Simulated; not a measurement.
Values are calculated unless marked as measured or tabulated.
All-electron atom: the actinium ion Ac+ in [Rn] 7s2. Code: a radial shooting solver on a logarithmic mesh with Libxc functionals. Model: Dirac Kohn-Sham, PBEsol, spin-unpolarised, spherical densities, finite nucleus; Fermi nuclear charge, rms radius 5.6697 fm.

Normalised radial functions P(r) = r R(r) (large component), r in bohr:

r           5p3/2    6s1/2
0.002343   0.0121   0.0943
0.003227   0.0213   0.1082
0.004444   0.0369   0.1183
0.006071   0.0617   0.1199
0.00836    0.1015   0.1066
0.01151    0.1601   0.0706
0.01573    0.2353   0.0093
0.02166    0.3191  -0.0753
0.02983    0.3746  -0.1555
0.04075    0.3404  -0.1802
0.05612    0.1471  -0.0956
0.07728   -0.1974   0.0949
0.1056    -0.4915   0.2491
0.1454    -0.4081   0.1619
0.2002     0.1820  -0.1776
0.2735     0.7247  -0.3567
0.3767     0.4526  -0.0147
0.5146    -0.5507   0.4732
0.7087    -1.2881   0.3575
0.976     -1.0911  -0.3930
1.333     -0.4956  -0.9270
1.836     -0.1160  -0.8080
2.529     -0.0126  -0.3738
3.455     -0.0006  -0.0965
4.758     0.0000  -0.0117
6.552     0.0000  -0.0005
8.951     0.0000  0.0000
12.33     0.0000  0.0000

5p3/2: eigenvalue -170.75 eV, 3 radial nodes at r = 0.0651, 0.184, 0.439 bohr, <r> = 0.828 bohr, 90 % of the charge inside 1.18 bohr. 6s1/2: eigenvalue -47.420 eV, 5 radial nodes at r = 0.0163, 0.0668, 0.172, 0.380, 0.837 bohr, <r> = 1.60 bohr, 90 % of the charge inside 2.27 bohr.

Timing: the run behind this took 0.2 s of wall time on one thread (processor not recorded).
